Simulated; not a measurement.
PBE against CCSD(T) for [AlH]+. Each level is taken at its own relaxed geometries (where no basis is named, def2-TZVP; correlated levels with the program's default frozen cores; DFT functionals carry a dispersion term only where D3 is named; B3LYP without a tag has the VWN-RPA local term).

The structure compared is the lowest at CCSD(T) among those that both levels reach and that pass the checks made (modes over 15 cm⁻¹, clear bonding, no singlet with degenerate open orbitals and, where defined, T1 under 0.022 for singlets or 0.03 for open shells and <S²> within 0.1 of the pure value). Its geometry at CCSD(T):

```xyz
2

Al     0.4537     0.1523    -0.6491
H     -0.4537    -0.1523     0.6491
```
Charge +1, spin multiplicity 2.

| quantity | B3LYP/6-31G* | HF/6-31G* | PBE | r2SCAN | B3LYP (VWN5) | PBE0 | CCSD(T) |
|---|---|---|---|---|---|---|---|
| mean Al–H bond of the doublet (Å) | 1.631 | 1.595 | [?] | 1.613 | 1.624 | 1.619 | 1.613 |
| highest mode of the doublet (cm⁻¹) | 1631 | 1821 | [?] | 1688 | 1613 | 1664 | 1667 |

Estimate the withheld PBE values from the levels shown.


- mean Al–H bond of the doublet (Å), PBE: 1.638
- highest mode of the doublet (cm⁻¹), PBE: 1584

PBE − CCSD(T): mean Al–H bond of the doublet (Å) +0.025; highest mode of the doublet (cm⁻¹) -82.

Open shells are unrestricted. CCSD(T) started from a stationary point reached with PBE0/def2-TZVP. Multiplicity 4 is left out (loose pieces at CCSD(T)). The multiplicity alone is fixed; the levels may sit in different spatial states. 

CCSD(T) is a level with limits of its own, so these are differences from it and not errors. Differences are taken before rounding.
Like structures have the same bonds, angles within 12° and torsions within 30°; open shells and d-metal species must also agree within 0.045 Å and 12 % in the top mode, and such a diatomic may not be both longer by over 0.015 Å and stiffer by over 3 % at one level, to screen out the grossest mismatches of electronic state.
Bonds are judged by distance (1.2 times the sum of covalent radii, 1.32 for bridging hydrogen, 1.5 where pieces are held stiffly; atoms across a flat four-ring of two O, N, S or halogen bridges, and doubly bridged s-block atoms, are not joined).
